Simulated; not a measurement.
Someone proposes this structure and relaxes it. Ge2O4, start arrangement: trigonal prism, atoms in the order Ge-O-O-O-Ge-O.

```xyz
6

Ge     0.9722     0.0000     0.8419
O      0.9722     0.0000    -0.8419
O     -0.4861     0.8419     0.8419
O     -0.4861     0.8419    -0.8419
Ge    -0.4861    -0.8419     0.8419
O     -0.4861    -0.8419    -0.8419
```
Charge 0, spin multiplicity 1.

**Question.** Where does a relaxation with B3LYP (VWN5)-D3(BJ)/def2-TZVP, restricted take it?

**Answer.** After 11 energy evaluations the energy has fallen by 481.5 kcal/mol and the atoms rearrange to a network that is three-dimensional, 6 bonds (2 Ge with 2 neighbours, 4 O with 2 neighbours). Against the start: No longer counted as bonds: Ge1–Ge5 (1.68 → 3.24 Å). Newly counted as bonds: O2–O4 (1.68 → 1.44 Å), O4–O6 (1.68 → 1.44 Å). The end point (Cs): minimum.

Final geometry:
```xyz
6

Ge     1.4523     0.7218     0.8515
O      1.1712     0.3279    -0.9323
O     -0.1879     0.3254     1.4821
O     -0.2147     0.3718    -1.3204
Ge    -1.3513    -0.8968     0.8515
O     -0.8696    -0.8503    -0.9323
```

The multiplicity was held at 1; other spin states were not compared, and one may lie lower. Bonds are judged by distance (1.2 times the sum of covalent radii, 1.32 for bridging hydrogen, 1.5 where pieces are held stiffly; atoms across a flat four-ring of two O, N, S or halogen bridges, and doubly bridged s-block atoms, are not joined).
